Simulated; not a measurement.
CH₇BSSi (`CBS[SiH3]`). The species carries charge 0 and has multiplicity 1.

Cartesian coordinates in Å:
```
C 1.3087 -1.7379 -0.4561
B 0.4295 -0.5545 0.0427
S -0.4481 0.4880 -1.1220
Si -1.3935 1.8320 0.2624
H 2.3344 -1.6101 -0.0897
H 1.3381 -1.8671 -1.5390
H 0.9560 -2.6712 -0.0008
H 0.3244 -0.3196 1.2143
H -2.2865 1.0831 1.1797
H -2.1913 2.7920 -0.5402
H -0.3717 2.5652 1.0487
```

(1) What are the harmonic wavenumbers in cm⁻¹ at PBE0-D4/def2-TZVP (finite differences of forces, unscaled)? (An estimate is asked.)

(2) Is this a minimum?

(3) Give the ideal-gas thermochemistry at 298.15 K and 1 bar (rigid rotor, harmonic oscillator; point group Cs, symmetry number 1).

(4) Rotational constants (cm⁻¹)?

Results:

(1) The program gave: 86, 111, 125, 129, 305, 515, 621, 631, 670, 695, 878, 900, 925, 941, 945, 1036, 1167, 1321, 1448, 1448, 2233, 2245, 2245, 2590, 3030, 3087, 3136.

(2) Yes, all 27 modes are real.

(3) Zero-point energy 200.1 kJ/mol; H(298) − E = 221.4 kJ/mol; entropy 347.5 J/(mol·K), of which translation 165.0, rotation 110.2, vibration 72.4; G(298) − E = 117.8 kJ/mol. Modes under 100 cm⁻¹ are hindered rotations or soft bends, so the harmonic entropy is rough.

(4) 0.4209, 0.06826, 0.06063.

Wall-clock times of runs on this molecule (11 atoms): PBE0-D4/def2-TZVP relaxation, 41 s; PBE0-D4/def2-TZVP vibrational analysis, 3.4 min. They ran on 2 threads of Arm Neoverse V1. The hosts were shared, so the times are rough. The program was a development build.
